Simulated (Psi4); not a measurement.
The aim was a calculation of CsF, charge +1, doublet, at a GFN2-xTB geometry (such geometries of metal compounds can be far from the true shape) (a state made from the parent by changing its charge; the spin is typed, not shown lowest) (core potentials on Cs) with Psi4 with HF/def2-TZVP.

Input for Psi4:
```
memory 2 GB

molecule mol {
1 2
Cs   -0.000000   -0.000000   -0.513525
F     0.000000    0.000000    3.138210
units bohr
}

set {
  basis def2-tzvp
  reference uhf
}

energy('scf')
print_variables()
```

The log (banner, timings and long lists left out):

```
   => Loading Basis Set <=

    Name: DEF2-TZVP
    Role: ORBITAL
    Keyword: BASIS

    !!!  WARNING: ECP capability is in beta. Please check occupations closely.  !!!

         ---------------------------------------------------------
                                   SCF
               by Justin Turney, Rob Parrish, Andy Simmonett
                          and Daniel G. A. Smith
                              UHF Reference
         ---------------------------------------------------------

  ==> Geometry <==

    Molecular point group: c2v
    Full point group: C_inf_v

    Geometry (in Bohr), charge = 1, multiplicity = 2:

       Center              X                  Y                   Z               Mass
    ------------   -----------------  -----------------  -----------------  -----------------
         CS           0.000000000000     0.000000000000    -0.456717400075   132.905451961000
         F            0.000000000000     0.000000000000     3.195017599925    18.998403162730

  Running in c2v symmetry.

  Rotational constants: A = ************  B =      0.27158  C =      0.27158 [cm^-1]
  Rotational constants: A = ************  B =   8141.89178  C =   8141.89178 [MHz]
  Nuclear repulsion =   22.181237137963187

  Charge       = 1
  Multiplicity = 2
  Electrons    = 17
  Nalpha       = 9
  Nbeta        = 8

  ==> Algorithm <==

  SCF Algorithm Type is DF.
  DIIS enabled.
  MOM disabled.
  Fractional occupation disabled.
  Guess Type is SAD.
  Energy threshold   = 1.00e-06
  Density threshold  = 1.00e-06
  Integral threshold = 1.00e-12

  ==> Primary Basis <==

  Basis Set: DEF2-TZVP
    Blend: DEF2-TZVP
    Number of shells: 22
    Number of basis functions: 60
    Number of Cartesian functions: 68
    Spherical Harmonics?: true
    Max angular momentum: 3

  Core potential: DEF2-TZVP
    Number of shells: 4
    Number of ECP primitives: 10
    Number of ECP core electrons: 46
    Max angular momentum: 3

   => Loading Basis Set <=

    Name: (DEF2-TZVP AUX)
    Role: JKFIT
    Keyword: DF_BASIS_SCF

  ==> Integral Setup <==

  SCF_SUBTYPE=INCORE selected. In-core MEM_DF algorithm will be used.
  Using in-core AOs.

  ==> MemDFJK: Density-Fitted J/K Matrices <==

    J tasked:                   Yes
    K tasked:                   Yes
    wK tasked:                   No
    Algorithm:                 Core
    Schwarz Cutoff:           1E-12
    Mask sparsity (%):       0.0000
    Fitting Condition:        1E-10

   => Auxiliary Basis Set <=

[...]
   @DF-UHF iter  10:  -119.02288389027059   -5.75362e-09   4.39234e-07 DIIS
  Energy and wave function converged.

  ==> Post-Iterations <==

   @Spin Contamination Metric:   1.430865644E-02
   @S^2 Expected:                7.500000000E-01
   @S^2 Observed:                7.643086564E-01
   @S   Expected:                5.000000000E-01
   @S   Observed:                5.000000000E-01

    Orbital Energies [Eh]
    ---------------------

    Alpha Occupied:

[...]
    Alpha Virtual:

[...]
    Beta Occupied:

[...]
    Beta Virtual:

[...]
      28A1    58.177398

    Final Occupation by Irrep:
             A1    A2    B1    B2
    DOCC [     4,    0,    2,    2 ]
    SOCC [     1,    0,    0,    0 ]
    NA   [     5,    0,    2,    2 ]
    NB   [     4,    0,    2,    2 ]

  @DF-UHF Final Energy:  -119.02288389027059

   => Energetics <=

    Nuclear Repulsion Energy =             22.1812371379631870
    One-Electron Energy =                -212.3798181342772011
    Two-Electron Energy =                  71.1756971060434154
    Total Energy =                       -119.0228838902705917

  UHF NO Occupations:
  HONO-2 :    3 A1 1.9990573
  HONO-1 :    4 A1 1.9946285
  HONO-0 :    5 A1 1.0000000
  LUNO+0 :    6 A1 0.0053715
  LUNO+1 :    7 A1 0.0009427
  LUNO+2 :    3 B1 0.0003469
  LUNO+3 :    3 B2 0.0003469

Computation Completed

Properties will be evaluated at   0.000000,   0.000000,   0.000000 [a0]

Properties computed using the SCF density matrix

 Multipole Moments:

 ------------------------------------------------------------------------------------
     Multipole            Electronic (a.u.)      Nuclear  (a.u.)        Total (a.u.)
 ------------------------------------------------------------------------------------

 L = 1.  Multiply by 2.5417464519 to convert [e a0] to [Debye]
 Dipole X            :          0.0000000            0.0000000            0.0000000
 Dipole Y            :          0.0000000            0.0000000            0.0000000
 Dipole Z            :        -25.1124023           24.6447018           -0.4677005
 Magnitude           :                                                    0.4677005

 ------------------------------------------------------------------------------------

  Variable Map:
  ----------------------------------------------------------------------------
[...]
  Array Variable Map:
  ----------------------------------------------------------------------------
[...]
[...]
```

Question: Why isn't this the intended calculation, and what should change?

Answer: Units bohr was typed over coordinates in ångström. The run ends without an error, but with the wrong result: -119.02288 Eh against -119.14008 Eh for the correct input (73.5 kcal/mol). Signs: nuclear repulsion 22.18 Eh in place of 11.74 Eh; <S^2> 0.76 in place of 0.75. Mend: drop the line.
```diff
-units bohr
 }
```
